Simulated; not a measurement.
A set of 12 reactions (silylene extrusion), with CCSD(T)/CBS values in kJ/mol:

| reaction | ΔE |
| --- | --- |
| `FC([SiH3])[SiH2]S` → `FC[SiH2]S` + `[SiH2]` | 224.3 |
| `B[Se][SiH2]C` → `B[Se]C` + `[SiH2]` | 338.9 |
| `F[B-](F)(F)[OH+][SiH3]` → `[OH2+][B-](F)(F)F` + `[SiH2]` | 317.3 |
| `NC(=S)[SiH2]O` → `NC(O)=S` + `[SiH2]` | 345.2 |
| `N[SiH2]CBCl` → `CBCl` + `N[SiH]` | 171.4 |
| `[SiH3]C1=C[SiH2]1` → `C1=C[SiH2]1` + `[SiH2]` | 256.4 |
| `O[SiH2][SiH](F)Cl` → `F[Si]Cl` + `O[SiH3]` | 133.0 |
| `C[Si](O)(O)[SiH3]` → `C[SiH3]` + `O[Si]O` | 124.6 |
| `F[SiH2][GeH2][SiH3]` → `[F][GeH2][SiH3]` + `[SiH2]` | 333.3 |
| `N[Si](O)(Cl)Br` → `Cl[Si]Br` + `NO` | 558.0 |
| `O[SiH](O)S` → `OO` + `[SiH]S` | 716.3 |
| `F[SiH2][S][AlH2]` → `[AlH2][SH]` + `F[SiH]` | 275.6 |

Calculated with an electronic-structure code (gas phase, PBE0-D4/def2-TZVP geometries, no zero-point term in ΔE). CCSD(T)/CBS is the MP2 limit (def2-TZVPP, def2-QZVPP) plus CCSD(T) − MP2 in def2-TZVPP, frozen cores. This one scheme is used for every species. DFT in def2-TZVPP. B3LYP here is the variant with VWN-RPA as its local correlation; programs differ in this. For Br, Ge, Se outer-core shells are correlated without core-valence functions, which leaves a few kJ/mol of doubt a bond. Scalar relativity is left out up to krypton. Each species was taken in one conformer, which may not be the lowest.

(1) Give the mean, mean absolute and largest difference (level minus CCSD(T)/CBS, kJ/mol) for: PBE-D4, r2SCAN-D4, PBE0-D4, B3LYP-D4, B2PLYP, B3LYP, HF/def2-TZVPP, MP2/def2-TZVPP, SCS-MP2/def2-TZVPP, HF/def2-QZVPP, SCS-MP2/def2-QZVPP, HF/CBS(def2), MP2/CBS(def2), CCSD/CBS(def2). (Best estimate.)

The largest T1 diagnostic in the set is 0.017, for `NC(=S)[SiH2]O` (customary mark 0.02).

CCSD(T)/CBS is a level of theory with its own doubt, and the functionals carry their triple-zeta basis error, so these figures describe this set and don't rank the functionals.

## Answers

(1) The calculation gave: 
| level | mean | mean absolute | largest |
| --- | --- | --- | --- |
| PBE-D4 | -10.3 | 12.8 | -53.6 |
| r2SCAN-D4 | 13.5 | 13.8 | 20.8 |
| PBE0-D4 | 4.3 | 10.9 | -18.1 |
| B3LYP-D4 | -11.0 | 11.0 | -27.7 |
| B2PLYP | -10.7 | 10.7 | -18.2 |
| B3LYP | -26.3 | 26.3 | -47.4 |
| HF/def2-TZVPP | -15.1 | 18.5 | -35.6 |
| MP2/def2-TZVPP | 13.0 | 13.0 | 27.5 |
| SCS-MP2/def2-TZVPP | -0.5 | 4.1 | -8.5 |
| HF/def2-QZVPP | -14.1 | 18.6 | -33.6 |
| SCS-MP2/def2-QZVPP | 5.2 | 6.7 | 17.4 |
| HF/CBS(def2) | -14.0 | 18.7 | -33.6 |
| MP2/CBS(def2) | 21.9 | 21.9 | 40.9 |
| CCSD/CBS(def2) | -2.2 | 3.8 | -6.1 |

Wall-clock times of runs on species here (3 to 13 atoms): PBE-D4/def2-TZVPP single point (31 runs), 0.3 to 6 s each on 2 to 4 threads, plus one NVIDIA H100 GPU for one of the runs; B3LYP-D4/def2-TZVPP single point (31 runs), 0.3 to 11 s each on 2 to 4 threads, plus one NVIDIA H100 GPU for one of the runs; MP2/def2-QZVPP single point (18 runs), 3.8 to 71 s each on 2 to 4 threads, plus one NVIDIA H100 GPU for 2 of the runs; PBE0-D4/def2-TZVP vibrational analysis (24 runs), 0.9 s to 9.7 min each on 2 to 4 threads, plus one NVIDIA H100 GPU for one of the runs. They ran on various AMD EPYC, Arm Neoverse and Intel Xeon processors (where recorded). Some hosts and some GPUs were shared, and the program was a development build.
